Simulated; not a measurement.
Task: Species: Cf IV. Configuration: [Rn] 5f8.75 6d0.25 (fractional occupations, a model configuration). All-electron calculation, Dirac Kohn-Sham, PBE, spin-unpolarised, spherical densities, finite nucleus; open shells fill j = l - 1/2 first; Fermi nuclear charge, rms radius 5.84 fm (estimated from 0.836 A^(1/3) + 0.57 fm). Program: a radial shooting solver on a logarithmic mesh with Libxc functionals.

Spin-orbit splittings of the eigenvalues, e(l+1/2) - e(l-1/2), with zeta = 2 splitting/(2l+1) and mean radii in bohr:

| shell | occ. | splitting (eV) | zeta (eV) | <r> j=l-1/2 | <r> j=l+1/2 |
|---|---|---|---|---|---|
| 2p | 6 | 5266 | 3510 | 0.04100 | 0.05209 |
| 3p | 6 | 1233 | 822.2 | 0.1250 | 0.1448 |
| 3d | 10 | 240.6 | 96.24 | 0.1244 | 0.1301 |
| 4p | 6 | 331.7 | 221.1 | 0.2858 | 0.3239 |
| 4d | 10 | ? | ? | 0.3182 | 0.3293 |
| 4f | 14 | 16.32 | 4.662 | 0.3131 | 0.3184 |
| 5p | 6 | 84.32 | 56.21 | 0.6088 | 0.6890 |
| 5d | 10 | 12.57 | 5.029 | 0.7565 | 0.7840 |
| 5f | 8.75 | 1.753 | 0.5007 | 1.106 | 1.137 |
| 6p | 6 | 13.97 | 9.313 | 1.424 | 1.660 |
| 6d | 0.25 | 1.086 | 0.4345 | 2.289 | 2.386 |
| 7p | 0 | 2.346 | 1.564 | 3.447 | 3.861 |

Estimate the 4d splitting.

Result: 59.54 eV (zeta = 23.82 eV).

Run time: the run behind this took 0.23 s on one thread (processor not recorded).
